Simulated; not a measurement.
Task: All-electron atom: At I in [Hg] 6p5. Calculated with a radial shooting solver on a logarithmic mesh with Libxc functionals: Dirac Kohn-Sham, PBEsol, spin-unpolarised, spherical densities, point nucleus; open shells are shared between the two j in proportion to 2j + 1; speed of light set to 205.554 atomic units (1.5 times the physical value, a model run).

Spin-orbit splittings of the eigenvalues, e(l+1/2) - e(l-1/2), with zeta = 2 splitting/(2l+1) and mean radii in bohr:

| shell | occ. | splitting (eV) | zeta (eV) | <r> j=l-1/2 | <r> j=l+1/2 |
|---|---|---|---|---|---|
| 2p | 6 | 983.1 | 655.4 | 0.05840 | 0.06228 |
| 3p | 6 | 219.4 | 146.3 | 0.1688 | 0.1758 |
| 3d | 10 | 54.05 | 21.62 | 0.1526 | 0.1548 |
| 4p | 6 | 54.30 | 36.20 | 0.3893 | 0.4038 |
| 4d | 10 | 11.92 | 4.768 | 0.4051 | 0.4100 |
| 4f | 14 | ? | ? | 0.4116 | 0.4142 |
| 5p | 6 | 11.07 | 7.381 | 0.8923 | 0.9277 |
| 5d | 10 | 1.755 | 0.7021 | 1.104 | 1.120 |
| 6p | 5 | 1.110 | 0.7401 | 2.555 | 2.705 |

Estimate the 4f splitting.

Result: 2.998 eV (zeta = 0.8566 eV).

Timing: the calculation behind this took 0.17 s of wall time on one thread (processor not recorded).
